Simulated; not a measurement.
Species: Ni III. Configuration: [Ar] 3d7.75 4p0.25 (fractional occupations, a model configuration). Method: scalar-relativistic Kohn-Sham, BLYP, spin-polarised, spherical densities, point nucleus; open shells are filled with parallel spins first; computed with a radial shooting solver on a logarithmic mesh with Libxc functionals.

Local quantities along the radius. ELF = 1/(1 + alpha^2) is the electron localisation function; alpha = (tau - tau_W)/tau_unif compares the Pauli kinetic energy density with that of the uniform gas (summed over spins); 4 pi r^2 rho is in e/bohr. tau is taken from the large components.

| r (bohr) | ELF | alpha | 4 pi r^2 rho |
|---|---|---|---|
| 0.00405 | 1.000 | 0.01850 | 2.722 |
| 0.005274 | 1.000 | 0.02005 | 4.261 |
| 0.006922 | 0.999 | 0.02255 | 6.617 |
| 0.009086 | 0.999 | 0.02650 | 9.985 |
| 0.01193 | 0.999 | 0.03293 | 14.51 |
| 0.01565 | 0.998 | 0.04394 | 20.08 |
| 0.02055 | 0.996 | 0.06424 | 26.09 |
| 0.02676 | 0.989 | 0.1036 | 31.13 |
| 0.03512 | 0.964 | 0.1939 | 33.88 |
| 0.0461 | 0.853 | 0.4149 | 32.99 |
| 0.06051 | 0.541 | 0.9220 | 29.42 |
| 0.07942 | 0.295 | 1.545 | 26.84 |
| 0.1042 | 0.364 | 1.323 | 29.19 |
| 0.1357 | 0.643 | 0.7444 | 35.33 |
| 0.1782 | 0.807 | 0.4893 | 38.35 |
| 0.2339 | 0.755 | 0.5697 | 31.82 |
| 0.307 | 0.356 | 1.346 | 20.60 |
| 0.4029 | 0.209 | 1.943 | 16.04 |
| 0.5289 | 0.573 | 0.8627 | 19.17 |
| 0.6942 | 0.772 | 0.5439 | 19.88 |
| 0.9039 | 0.729 | 0.6095 | 14.28 |
| 1.186 | 0.500 | 0.9997 | 7.119 |
| 1.557 | 0.200 | 1.999 | 2.725 |
| 2.044 | 0.063 | 3.849 | 0.9084 |
| 2.683 | 0.028 | 5.888 | 0.2881 |
| 3.522 | 0.021 | 6.748 | 0.08560 |
| 4.586 | 0.013 | 8.674 | 0.02030 |
| 6.019 | 0.002 | 21.60 | 0.002518 |
| 7.901 | 0.000 | 125.0 | 0.0001204 |

On this mesh the ELF has minima near r = 0.091, 0.35 bohr, which separate the shells, and maxima near 0.20 (0.81), 0.79 (0.77).

The run behind this took 0.21 s of wall time on one thread of Intel Xeon Platinum 8488C. The host was shared with other jobs.
